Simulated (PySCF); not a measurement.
Geometry:
| atom | x (Å) | y (Å) | z (Å) |
| --- | --- | --- | --- |
| Mo1 | 0.567 | -0.408 | -1.363 |
| O2 | 0.347 | -0.324 | 0.870 |
| C3 | -0.374 | 0.237 | 1.685 |
| C4 | -0.192 | -0.034 | 3.143 |
| C5 | -1.449 | 1.185 | 1.258 |
| H6 | 0.079 | 0.901 | 3.661 |
| H7 | -1.143 | -0.373 | 3.584 |
| H8 | 0.590 | -0.787 | 3.300 |
| H9 | -2.256 | 0.607 | 0.778 |
| H10 | -1.057 | 1.872 | 0.493 |
| H11 | -1.872 | 1.751 | 2.097 |
| C12 | 0.846 | -0.583 | -3.300 |
| O13 | 1.006 | -0.688 | -4.436 |
| C14 | 2.603 | -0.474 | -1.102 |
| O15 | 3.743 | -0.511 | -1.019 |
| C16 | -1.434 | -0.347 | -1.735 |
| O17 | -2.547 | -0.311 | -2.012 |
| C18 | 0.671 | 1.614 | -1.589 |
| O19 | 0.734 | 2.744 | -1.776 |
| C20 | 0.492 | -2.456 | -1.238 |
| O21 | 0.460 | -3.599 | -1.226 |

Geometry: PBE0-D3(BJ)/def2-SVP; GIAO shifts from PySCF, gas phase, scalar relativity only through the core potential, averaged over equivalent atoms.

At PBE0/pcSseg-1 (def2-TZVP on Mo) (308 basis functions):
```json
{"atoms": "O2", "δ (ppm)": "551.9"}
{"atoms": "O13", "δ (ppm)": "438.0"}
{"atoms": "O15/O17/O19/O21", "δ (ppm)": "417.6"}
{"atoms": "C12", "δ (ppm)": "229.1"}
{"atoms": "C3", "δ (ppm)": "226.0"}
{"atoms": "C14/C16/C18/C20", "δ (ppm)": "215.8"}
{"atoms": "C4/C5", "δ (ppm)": "32.5"}
{"atoms": "H6/H7/H8/H9/H10/H11", "δ (ppm)": "2.30"}
```

Referencing at the same level of theory: 17O (σ = 334.56 ppm) against H2O; 13C (σ = 184.41 ppm) and 1H (σ = 31.27 ppm) vs TMS.

Q: Predict the values at wB97X-D/pcSseg-1 (def2-TZVP on Mo) on the same geometry.

A: 
```
              atoms  δ at wB97X-D/pcSseg-1 (def2-TZVP on Mo)  change
                 O2                                    543.4    -8.5
                O13                                    436.7    -1.3
    O15/O17/O19/O21                                    418.5    +0.9
                C12                                    231.6    +2.5
                 C3                                    229.0    +3.0
    C14/C16/C18/C20                                    218.2    +2.4
              C4/C5                                     32.9    +0.4
H6/H7/H8/H9/H10/H11                                     2.28   -0.02
```

Scale: 17O (σ = 333.19 ppm) against H2O; 13C (σ = 184.54 ppm), 1H (σ = 31.38 ppm) vs TMS (reference shieldings calculated alike).

The largest change is at O2 (oxygen bonded to C, Mo). Cost: 308 basis functions. The order of the carbon signals is the same at both levels.

Mo is described by an effective core potential, so it has no shielding of its own here; spin–orbit effects on the atoms bonded to it, which can be large, are absent, and the values of these neighbours are rough. Unscaled 17O shifts of doubly bonded oxygen tend to come out too high, by tens of ppm or more. Experimental scales use liquid or dissolved standards, which lie at an offset from isolated H2O (liquid H2O: subtract about 36 ppm).

Wall-clock times with 21 atoms in the input: PBE0/pcSseg-1 Mo:def2-TZVP NMR shielding, 67 s; wB97X-D/pcSseg-1 Mo:def2-TZVP NMR shielding, 96 s. They ran on 2 threads of Intel Xeon 6975P-C. The times give a sense of scale, and aren't a controlled comparison. The hosts were shared with other jobs.
